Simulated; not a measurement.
Reactions of C5H11Cl (`CC(C)CCCl`).

Calculated with an electronic-structure code (gas phase, PBE0-D4/def2-TZVP geometries, no zero-point term in ΔE). CCSD(T)/CBS is the MP2 limit (def2-TZVPP, def2-QZVPP) plus CCSD(T) − MP2 in def2-TZVPP, frozen cores. This one scheme is used for every species. Functionals use def2-TZVPP. B3LYP here is the variant with VWN-RPA as its local correlation; programs differ in this. Triplets are unrestricted, without spin–orbit coupling. Elements past krypton have def2 core potentials. For Zr outer-core shells are correlated without core-valence functions, which leaves a few kJ/mol of doubt a bond. One conformer a species, not always the lowest.

| reaction | CCSD(T)/CBS(def2) (kJ/mol) |
| --- | --- |
| `CC(C)CCCl` + `[CH3][AlH2]` → `[CH3][AlH][CH2]CCl` + `CCC` | -27 |
| `CC(C)CCCl` + H₂ → `CCC(C)C` + HCl | -74 |
| `CC(C)CCCl` + NH₃ → `CC(C)CN` + `CCl` | ? |
| `CC(C)CCCl` + H–F → `CC(C)CF` + `CCl` | 53 |
| `CC(C)CCCl` + HCl → `CC(Cl)CCCl` + CH₄ | 5 |
| `CC(C)CCCl` + `[AlH2][S][SiH3]` → `[CH3][AlH][S][SiH3]` + `CCCCCl` | -41 |
| `CC(C)CCCl` + `[NH2][Zr]([Cl])([Cl])[Cl]` → `C[NH][Zr]([Cl])([Cl])[Cl]` + `CCCCCl` | ? |
| `CC(C)CCCl` + `CN[Si](O)(F)Cl` → `CN[Si](F)(Cl)OC` + `CCCCCl` | ? |
| `CC(C)CCCl` + `[SiH3]S` → `S[SiH2]CCl` + `CC(C)C` | -28 |
| `CC(C)CCCl` → `CCCCCl` + `[CH2]` (triplet) | 441 |

(1) Fill in the missing values. (An estimate is asked.)

Largest T1 diagnostic: 0.015, for `[NH2][Zr]([Cl])([Cl])[Cl]`.

Answers

(1) Computed: `CC(C)CCCl` + NH₃ → `CC(C)CN` + `CCl`: +46.9 kJ/mol; `CC(C)CCCl` + `[NH2][Zr]([Cl])([Cl])[Cl]` → `C[NH][Zr]([Cl])([Cl])[Cl]` + `CCCCCl`: +36.6 kJ/mol; `CC(C)CCCl` + `CN[Si](O)(F)Cl` → `CN[Si](F)(Cl)OC` + `CCCCCl`: +61.4 kJ/mol.

Wall times of runs on species here (2 to 17 atoms): PBE0-D4/def2-TZVPP single point (25 runs), 0.05 to 21 s each on 2 to 4 threads, plus one NVIDIA H100 GPU for 5 of the runs; PBE0-D4/def2-TZVP vibrational analysis (19 runs), 0.15 s to 5.7 min each on 2 to 4 threads, plus one NVIDIA H100 GPU for 2 of the runs. They ran on various AMD EPYC, Arm Neoverse and Intel Xeon processors (where recorded). Some hosts and some GPUs were shared with other jobs. The program was a development build.
